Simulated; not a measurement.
## 1,2-elimination

Start structure (CH5BClN, singlet), relaxed at PBE0-D4/def2-TZVP:

B1  (-0.384, -0.188, -0.272)
C2  (0.468, 1.101, -0.035)
N3  (-0.188, -1.383, 0.408)
H4  (0.527, -1.494, 1.106)
Cl5  (-1.696, -0.151, -1.483)
H6  (0.948, 1.417, -0.965)
H7  (-0.175, 1.931, 0.273)
H8  (1.244, 0.971, 0.724)
H9  (-0.745, -2.204, 0.244)
(Å)

The step: CH₅BClN ([CH3][B]([NH2])[Cl]) → BNHCl ([NH][B][Cl]) + CH₄; bonds formed: C2–H4; bonds broken: B1–C2, N3–H4. Program: an electronic-structure code. Basis: def2-TZVPP and def2-QZVPP. Cores are frozen in the correlated methods. Extrapolation: Hartree–Fock as exp(−7.88 √X), correlation as X^−2.97. Energies below are by CCSD(T) at an estimated basis limit (MP2 extrapolated from triple and quadruple zeta, plus CCSD(T) − MP2 in triple zeta).

**Question.** What are the electronic barrier and the energy of the step, from the start structure to the end structure? (An estimate is asked for; the value comes from the calculation.)

**Answer.** The calculation gives: Barrier 3.674 eV; step energy 1.805 eV (uphill); reverse barrier, their difference, 1.869 eV. Barrier and step energy count from the start structure, the reverse barrier from the end structure.

The saddle point: One imaginary mode of 1086i cm⁻¹.
```csv
pair,start (Å),saddle (Å),end (Å)
C2–H4,2.83,1.27,1.09
B1–C2,1.56,1.82,3.70
N3–H4,1.01,1.47,3.13
```

Zero-point energy (harmonic, PBE0-D4): ZPE is 1.897 eV at the start and 1.688 eV at the saddle, so the barrier goes from 3.674 to 3.465 eV.

First-order rate constant out of the start structure at 898 K by transition-state theory, with harmonic vibrational free energies alone and no tunnelling: ΔA‡ = 3.435 eV, so k = (kB T/h) exp(−ΔA‡/kB T) ≈ 10^-6 s⁻¹ (an order of magnitude at best: rotation, the number of equivalent paths and anharmonicity are left out).

No T1 diagnostic of these runs exceeds 0.013.

Labels in which every atom is bracketed show which atoms are joined, not bond orders.

For scale, one of the runs: CCSD(T)/def2-TZVPP, 205 basis functions, launched by `dft run in.yaml --threads 4 --pin off --events-out ev --progress --plain --max-ram 9574MiB`. Hardware: 4 CPU threads of an Arm Neoverse V1, shared host. Wall time 40 s; peak host memory 2.7 GiB.
